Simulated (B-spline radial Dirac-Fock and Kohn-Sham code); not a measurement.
## Np⁺: input and output of one calculation

ΔSCF core binding energies without Breit or QED terms, calculated with an atomic code on a B-spline grid. Keys: rel is the Hamiltonian (dirac, or spin-free x2c and nr, where L3 and M5 stand for the whole 2p and 3d shells), method is hf or an exchange,correlation pair (spin-unpolarised, also for the hole states), nuc the nuclear model, radius_factor scales its radius, rmax is the box in bohr, h the logarithmic mesh step, order the B-spline order, points the quadrature points per cell, c_factor scales the speed of light, and damp, ndamp, maxit and tol steer the iteration. The run stops when the commutator error falls below 10·tol·max(1, Z/10), or the numerical noise floor, and the energy has settled to about 1e-8 Ha; the virial ratio is −V/T.

Input (task.json):

```json
{"items": [{"Z": 93, "q": 1, "cfg": [[1, 0, 2], [2, 0, 2], [2, 1, 6], [3, 0, 2], [3, 1, 6], [3, 2, 10], [4, 0, 2], [4, 1, 6], [4, 2, 10], [4, 3, 14], [5, 0, 2], [5, 1, 6], [5, 2, 10], [5, 3, 4], [6, 0, 2], [6, 1, 6], [6, 2, 1], [7, 0, 1]], "A": 237, "rrms": 5.7436, "do": "settings", "holes": ["K", "L3", "M5"],
  "settings": [{"rel": "dirac", "method": "hf", "nuc": "fermi", "radius_factor": 1.0, "rmax": 45.0, "h": 0.3, "order": 8, "points": 10, "c_factor": 1.0, "maxit": 73, "damp": 0.5, "ndamp": 3, "tol": 1e-14}]}]}
```

Command: `python xray2_run.py task.json out`

Ground-state iterations:

```
iter   energy (Ha)        error
   1   -28837.11734729  3.83e+00
   2   -28843.50049330  4.22e-01
   3   -28846.30013088  1.16e-01
   4   -28846.58076119  3.68e-02
   5   -28846.61437226  1.50e-02
   6   -28846.62023320  5.36e-03
   7   -28846.62062441  1.69e-03
   8   -28846.62069601  5.82e-04
   9   -28846.62070226  6.53e-05
  10   -28846.62070234  4.70e-06
  11   -28846.62070234  4.53e-07
  12   -28846.62070234  4.27e-08
```

The ground state converged in 12 iterations, with total energy -28846.62070 Ha, virial ratio 1.81350 and highest orbital energy -10.79 eV. ΔSCF binding energies: K (1s) 119441.0 eV, L3 (2p3/2) 17682.4 eV, M5 (3d5/2) 3685.3 eV.

One setting is outside the advised range (tolerance below the noise), but here it does no visible harm: the result matches the run with default settings.
